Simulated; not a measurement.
Reactions of H$_{3}$InO, SMILES `[OH][InH2]`.

Computed with an electronic-structure code on PBE0-D4/def2-TZVP structures; ΔE is electronic, products minus reactants. CCSD(T)/CBS is the MP2 limit (def2-TZVPP, def2-QZVPP) plus CCSD(T) − MP2 in def2-TZVPP, frozen cores. This one scheme is used for every species, atoms too. Functionals use def2-TZVPP. No spin–orbit coupling; open shells (•) take unrestricted orbitals. Elements past krypton have def2 core potentials. For Br, I, In, Se outer-core shells are correlated without core-valence functions, so the limit isn't a true one: a few kJ/mol of doubt a bond, and 10 to 20 or more in all where bonds break to atoms. Scalar relativity is left out up to krypton. One conformer a species, not always the lowest. Close contacts that the SMILES don't draw, and that count in the energies: In···N 2.39 Å in `N[SiH2][NH][InH2]`.

| reaction | CCSD(T)/CBS(def2) (kJ/mol) |
| --- | --- |
| `[OH][InH2]` + `C[SeH]` → `C[Se][InH2]` + H₂O | -79 |
| `[OH][InH2]` + H• → `[OH][InH]`• + H₂ | -148 |
| `[OH][InH2]` + `F[C](F)F`• → `[OH][InH]`• + `FC(F)F` | ? |
| `[OH][InH2]` + HI → `[InH2][I]` + H₂O | -121 |
| `[OH][InH2]` + HBr → `[Br][InH2]` + H₂O | -110 |
| `[OH][InH2]` + `[CH3]`• → `[OH][InH]`• + CH₄ | ? |
| `[OH][InH2]` + `N[SiH2]N` → `N[SiH2][NH][InH2]` + H₂O | -23 |

Question: Fill in the missing values. (Estimate.)

Answer: The calculation gave: `[OH][InH2]` + `F[C](F)F`• → `[OH][InH]`• + `FC(F)F`: -166.3 kJ/mol; `[OH][InH2]` + `[CH3]`• → `[OH][InH]`• + CH₄: -159.7 kJ/mol.

Largest T1 diagnostic: 0.021, for `[OH][InH]`•.

Wall-clock times of runs on species here (2 to 11 atoms): PBE0-D4/def2-TZVPP single point (16 runs), 0.05 to 14 s each; PBE0-D4/def2-TZVP vibrational analysis (16 runs), 0.15 s to 7.5 min each. They ran on 2 to 4 threads of various AMD EPYC, Arm Neoverse and Intel Xeon processors (where recorded). Some hosts were shared, and the program was a development build.
